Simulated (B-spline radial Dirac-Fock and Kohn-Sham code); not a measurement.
X-ray form factors of curium in several charge states

These are calculated numbers from a radial B-spline solver; the model is Dirac-Fock densities.

Configurations: Cm⁸²⁺ [Ne] 3s2 3p2; Cm⁸³⁺ [Ne] 3s2 3p1; Cm⁸⁶⁺ [He] 2s2 2p6; Cm⁸⁸⁺ [He] 2s2 2p4; Cm⁹⁰⁺ [He] 2s2 2p2; Cm⁹¹⁺ [He] 2s2 2p1; Cm⁹²⁺ [He] 2s2; Cm⁹⁵⁺ 1s1. The first column is f₀ of Cm⁸²⁺, the others are differences from it.

```tsv
s (Å⁻¹)	Cm⁸²⁺	Δ Cm⁸³⁺	Δ Cm⁸⁶⁺	Δ Cm⁸⁸⁺	Δ Cm⁹⁰⁺	Δ Cm⁹¹⁺	Δ Cm⁹²⁺	Δ Cm⁹⁵⁺
0	14.000	-1.000	-4.000	-6.000	-8.000	-9.000	-10.000	-13.000
0.05	13.998	-1.000	-3.999	-5.998	-7.998	-8.998	-9.998	-12.998
0.1	13.992	-0.999	-3.994	-5.994	-7.993	-8.993	-9.993	-12.992
0.15	13.983	-0.997	-3.987	-5.986	-7.985	-8.985	-9.984	-12.983
0.2	13.970	-0.994	-3.977	-5.975	-7.973	-8.973	-9.972	-12.970
0.25	13.953	-0.991	-3.964	-5.961	-7.958	-8.957	-9.956	-12.953
0.3	13.932	-0.987	-3.948	-5.944	-7.940	-8.938	-9.936	-12.932
0.35	13.908	-0.982	-3.930	-5.924	-7.919	-8.916	-9.914	-12.908
0.4	13.880	-0.976	-3.909	-5.901	-7.894	-8.891	-9.888	-12.880
0.45	13.848	-0.970	-3.885	-5.875	-7.867	-8.862	-9.858	-12.848
0.5	13.813	-0.963	-3.858	-5.847	-7.836	-8.830	-9.825	-12.813
0.6	13.732	-0.948	-3.797	-5.781	-7.765	-8.757	-9.750	-12.732
0.7	13.637	-0.929	-3.726	-5.704	-7.682	-8.672	-9.662	-12.638
0.8	13.530	-0.909	-3.646	-5.617	-7.589	-8.575	-9.562	-12.531
0.9	13.411	-0.886	-3.557	-5.520	-7.485	-8.467	-9.451	-12.412
1	13.279	-0.861	-3.460	-5.414	-7.371	-8.349	-9.329	-12.281
1.1	13.137	-0.834	-3.355	-5.300	-7.247	-8.222	-9.197	-12.139
1.2	12.985	-0.805	-3.244	-5.178	-7.116	-8.086	-9.056	-11.988
1.4	12.655	-0.744	-3.004	-4.916	-6.831	-7.790	-8.750	-11.658
1.6	12.294	-0.678	-2.747	-4.633	-6.523	-7.470	-8.418	-11.298
```
